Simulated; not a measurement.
The numbers below are computed, except where a source is named.
The lawrencium ion Lr+, 102 electrons, occupied as [Rn] 5f14 7s2 (the NIST ground configuration).

Code: a radial shooting solver on a logarithmic mesh with Libxc functionals. Model: non-relativistic Kohn-Sham, LDA (Slater exchange, Perdew-Wang correlation), spin-unpolarised, spherical densities, point nucleus; relativity is left out, which matters for an element this heavy.

Energy parts (eV):
total: -912976.91
kinetic: 912753.03
electron-nucleus: -2166406.59
Hartree: 354640.70
exchange-correlation: -13964.05

Orbitals (lengths in bohr, moments of r in powers of bohr):
orbital  occ.  eigenvalue (eV)      <r>
1s          2        -126950.0  0.01468
2s          2        -22531.45  0.06116
2p          6        -21887.98  0.05149
3s          2        -5890.932   0.1509
3p          6        -5566.924   0.1427
3d         10        -4959.431   0.1231
4s          2        -1574.175   0.3159
4p          6        -1418.408   0.3135
4d         10        -1125.726   0.3059
4f         14        -714.9661   0.2859
5s          2        -351.6732   0.6327
5p          6        -286.9390   0.6531
5d         10        -171.1248   0.7070
5f         14         -31.7146   0.9215
6s          2         -53.7473    1.436
6p          6         -35.7826    1.611
6d          0         -11.0447    2.405
7s          2          -9.8298    3.731
7p          0          -6.5560    4.487

The highest occupied level is 7s at -9.830 eV. The configuration is held as typed, so some empty levels lie below it. The electron density at the nucleus is 7.908e+05 e/bohr^3. For comparison, the ionisation energy in NIST's Atomic Spectra Database is 14.54 eV (theoretical). In exact Kohn-Sham theory the highest level is minus the ionisation energy, but local and semilocal functionals leave it too shallow, through self-interaction and a potential that decays too fast; potentials with the right tail come closer.

Cost: the run behind this needed 0.15 s on one thread (processor not recorded).
